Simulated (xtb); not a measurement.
xtb input (GFN1-xTB):

```bash
xtb mol.xyz --gfn 1 --sp --chrg 0 --uhf 1
```
mol.xyz:
```
4

Ta     0.12825472    -0.15503597     0.18221722
O     -0.45903064    -1.45647767    -0.77966176
O      0.25772015     1.46155610    -0.85116494
O     -0.96901379     1.40962477    -0.03190546
```

Output:

```
           -------------------------------------------------
          |                Calculation Setup                |
           -------------------------------------------------

           -------------------------------------------------
          |                 G F N 1 - x T B                 |
           -------------------------------------------------

        Reference                      10.1021/acs.jctc.7b00118
      * Hamiltonian:
        H0-scaling (s, p, d)           1.850000    2.250000    2.000000
        zeta-weighting                 0.000000
      * Dispersion:
        s8                             2.400000
        a1                             0.630000
        a2                             5.000000
        s9                             0.000000
      * Repulsion:
        kExp                           1.500000
        rExp                           1.000000
      * Coulomb:
        alpha                          2.000000
        third order                    atomic
        anisotropic                    false
      * Halogen bond correction:
        rad-scale                      1.300000
        damping                        0.440000

          ...................................................
          :                      SETUP                      :
          :.................................................:
          :  # basis functions                  22          :
          :  # atomic orbitals                  21          :
          :  # shells                            9          :
          :  # electrons                        23          :
          :  # halogen bonds                     0          :
          :  max. iterations                   250          :
          :  Hamiltonian                  GFN1-xTB          :
          :  restarted?                      false          :
          :  GBSA solvation                  false          :
          :  PC potential                    false          :
          :  electronic temp.          300.0000000     K    :
          :  accuracy                    1.0000000          :
          :  -> integral cutoff          0.2500000E+02      :
          :  -> integral neglect         0.1000000E-07      :
          :  -> SCF convergence          0.1000000E-05 Eh   :
          :  -> wf. convergence          0.2000000E-04 e    :
          :  Broyden damping             0.4000000          :
          :  net charge                          0          :
          :  unpaired electrons                  1          :
          ...................................................

 iter      E             dE          RMSdq      gap      omega  full diag
   1    -15.9637122 -0.159637E+02  0.833E+00    0.90       0.0  T
   2    -15.9776524 -0.139402E-01  0.508E+00    1.04       1.0  T
   3    -15.9742873  0.336507E-02  0.220E+00    0.97       1.0  T
   4    -15.9773648 -0.307749E-02  0.570E-01    1.01       1.0  T
   5    -15.9797140 -0.234920E-02  0.472E-02    1.00       1.1  T
   6    -15.9797231 -0.906449E-05  0.103E-02    1.00       4.9  T
   7    -15.9797233 -0.171088E-06  0.203E-03    1.00      24.6  T
   8    -15.9797233 -0.753153E-08  0.393E-05    1.00    1272.6  T
   9    -15.9797233 -0.292211E-11  0.182E-06    1.00   27428.4  T

   *** convergence criteria satisfied after 9 iterations ***

         #    Occupation            Energy/Eh            Energy/eV
      -------------------------------------------------------------
         1        2.0000           -0.8125201             -22.1098
       ...           ...                  ...                  ...
         6        2.0000           -0.5587439             -15.2042
         7        2.0000           -0.4871612             -13.2563
         8        2.0000           -0.4805631             -13.0768
         9        2.0000           -0.4726137             -12.8605
        10        2.0000           -0.4625995             -12.5880
        11        2.0000           -0.4327141             -11.7748
        12        1.0000           -0.3465564              -9.4303 (HOMO)
        13                         -0.3096308              -8.4255 (LUMO)
        14                         -0.2954131              -8.0386
        15                         -0.2287161              -6.2237
        16                         -0.2239791              -6.0948
        17                         -0.1337887              -3.6406
       ...                                ...                  ...
        21                          0.6758376              18.3905
      -------------------------------------------------------------
                  HL-Gap            0.0369257 Eh            1.0048 eV
             Fermi-level           -0.3588644 Eh           -9.7652 eV

 SCC (total)                   0 d,  0 h,  0 min,  0.005 sec
 SCC setup                      ...        0 min,  0.000 sec (  2.440%)
 Dispersion                     ...        0 min,  0.000 sec (  1.634%)
 classical contributions        ...        0 min,  0.000 sec (  0.802%)
 integral evaluation            ...        0 min,  0.001 sec ( 21.241%)
 iterations                     ...        0 min,  0.002 sec ( 38.182%)
 molecular gradient             ...        0 min,  0.002 sec ( 30.055%)
 printout                       ...        0 min,  0.000 sec (  5.311%)

         :::::::::::::::::::::::::::::::::::::::::::::::::::::
         ::                     SUMMARY                     ::
         :::::::::::::::::::::::::::::::::::::::::::::::::::::
         :: total energy             -15.940055272137 Eh    ::
         :: gradient norm              0.103537584035 Eh/a0 ::
         :: HOMO-LUMO gap              1.004798345521 eV    ::
         ::.................................................::
         :: SCC energy               -15.979723275915 Eh    ::
         :: -> electrostatic           0.151225792682 Eh    ::
         :: repulsion energy           0.040437035396 Eh    ::
         :: dispersion energy         -0.000769031617 Eh    ::
         :: halogen bond corr.         0.000000000000 Eh    ::
         :: add. restraining           0.000000000000 Eh    ::
         :: total charge               0.000000000000 e     ::
         :::::::::::::::::::::::::::::::::::::::::::::::::::::

           -------------------------------------------------
          |                Property Printout                |
           -------------------------------------------------

    * Orbital Energies and Occupations

         #    Occupation            Energy/Eh            Energy/eV
      -------------------------------------------------------------
         1        2.0000           -0.8125201             -22.1098
         2        2.0000           -0.7082497             -19.2725
         3        2.0000           -0.7008614             -19.0714
         4        2.0000           -0.5959517             -16.2167
         5        2.0000           -0.5615761             -15.2813
         6        2.0000           -0.5587439             -15.2042
         7        2.0000           -0.4871612             -13.2563
         8        2.0000           -0.4805631             -13.0768
         9        2.0000           -0.4726137             -12.8605
        10        2.0000           -0.4625995             -12.5880
        11        2.0000           -0.4327141             -11.7748
        12        1.0000           -0.3465564              -9.4303 (HOMO)
        13                         -0.3096308              -8.4255 (LUMO)
        14                         -0.2954131              -8.0386
        15                         -0.2287161              -6.2237
        16                         -0.2239791              -6.0948
        17                         -0.1337887              -3.6406
Note: The following floating-point exceptions are signalling: IEEE_DENORMAL
normal termination of xtb
        18                         -0.0684291              -1.8621
        19                          0.1151756               3.1341
        20                          0.4066380              11.0652
        21                          0.6758376              18.3905
      -------------------------------------------------------------
                  HL-Gap            0.0369257 Eh            1.0048 eV
             Fermi-level           -0.3588644 Eh           -9.7652 eV

  Mulliken/CM5 charges         n(s)   n(p)   n(d)
     1Ta    1.40725  2.01690   0.485  0.410  2.698
     2O    -0.64501 -0.92023   1.702  4.943  0.000
     3O    -0.38112 -0.54833   1.713  4.668  0.000
     4O    -0.38112 -0.54833   1.713  4.668  0.000

Wiberg/Mayer (AO) data.
largest (>0.10) Wiberg bond orders for each atom

 ---------------------------------------------------------------------------
     #   Z sym  total        # sym  WBO       # sym  WBO       # sym  WBO
 ---------------------------------------------------------------------------
     1  73 Ta   4.076 --     2 O    2.120     3 O    0.978     4 O    0.978
     2   8 O    2.227 --     1 Ta   2.120
     3   8 O    2.082 --     4 O    1.050     1 Ta   0.978
     4   8 O    2.082 --     3 O    1.050     1 Ta   0.978
 ---------------------------------------------------------------------------

Topologies differ in total number of bonds
Writing topology from bond orders to xtbtopo.mol

 dipole moment from electron density (au)
     X       Y       Z
   2.3541  -0.5734   3.4886  total (Debye):   10.796

           -------------------------------------------------
          | TOTAL ENERGY              -15.940055272137 Eh   |
          | GRADIENT NORM               0.103537584035 Eh/α |
          | HOMO-LUMO GAP               1.004798345521 eV   |
           -------------------------------------------------

------------------------------------------------------------------------
------------------------------------------------------------------------
 total:
 SCF:
```
